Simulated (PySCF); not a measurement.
Ga(F)(OH)2(OH2) (FGaH₄O₃), SMILES O.[OH][Ga]([OH])[F] (of its parts, which are bonded in the computed structure), neutral, multiplicity 1.

Geometry optimised at B3LYP-D3(BJ)/def2-SVP. The values are those of a single conformer.

Two levels are set side by side: PBE/def2-TZVP (PySCF) and CAM-B3LYP/def2-TZVP (PySCF). Same geometry, gas phase. Differences are taken from unrounded values.

```csv
quantity,CAM-B3LYP,PBE,PBE minus CAM-B3LYP
orbital gap (eV),10.50,5.41,-5.09
highest occupied level (eV),-10.23,-6.92,3.31
lowest empty level (eV),0.26,-1.51,-1.77
dipole moment (D),2.13,2.14,0.01
mean polarisability (bohr³),37.3,40.7,3.5
```

PBE's occupied levels lie high since its potential decays too fast outside the molecule; exact exchange lowers them and widens the gap. Loosely held outer electrons make PBE densities more polarisable. Differences between two approximate levels are no errors against the true value.

Rough cost on one machine, each run with all the roots and properties that it gave: CAM-B3LYP against PBE within a factor of 2.
